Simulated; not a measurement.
Calculated with an electronic-structure code (gas phase, PBE0-D4/def2-TZVP geometries, no zero-point term in ΔE). CCSD(T)/CBS adds triple-zeta CCSD(T) − MP2 to the extrapolated MP2 energy (def2 sets, frozen cores). This one scheme is used for every species. DFT in def2-TZVPP. B3LYP here is the variant with VWN-RPA as its local correlation; programs differ in this. One conformer a species, not always the lowest.

Consider the hydrogenolysis of a C–C bond: `CBCC(O)=S` + H₂ → `OC=S` + `CBC`.

| level | ΔE (kJ/mol) | difference from CCSD(T)/CBS |
| --- | --- | --- |
| PBE-D4 | -28.8 | 3.7 |
| B3LYP-D4 | -35.9 | -3.4 |
| r2SCAN | -31.6 | 0.9 |
| PBE0 | -38.5 | -6.0 |
| CCSD/def2-TZVPP | -40.2 | -7.7 |
| CCSD(T)/def2-TZVPP | -34.5 | -2.0 |
| HF/def2-QZVPP | -58.2 | -25.7 |
| SCS-MP2/def2-QZVPP | -35.2 | -2.7 |
| HF/CBS(def2) | -58.2 | -25.7 |
| CCSD/CBS(def2) | -38.2 | -5.7 |
| CCSD(T)/CBS | -32.5 | 0 |

Largest T1 diagnostic among the species: 0.018.

In def2-TZVPP, CCSD(T) changes the Hartree–Fock value by +23.7 kJ/mol (the triples alone add +5.7 kJ/mol) and MP2 changes it by +29.7 kJ/mol. The D4 term adds +13.1 kJ/mol with B3LYP and +7.3 kJ/mol with PBE0; it sums over pairs of atoms, weighted by their polarisabilities, and B3LYP, whose exchange is more repulsive, gets the larger term.

CCSD(T)/CBS has its own doubt, a few kJ/mol and more with outer-core shells, so smaller differences from it don't rank the levels.

Wall times of runs on species here (2 to 13 atoms): PBE-D4/def2-TZVPP single point (4 runs), 0.1 to 3.8 s each; MP2/def2-QZVPP single point (2 runs), 23 to 36 s each. They ran on 2 to 4 threads of Arm Neoverse V1 or Intel Xeon Platinum 8259CL (where recorded). Some hosts were shared, so the times are rough. The program was a development build.
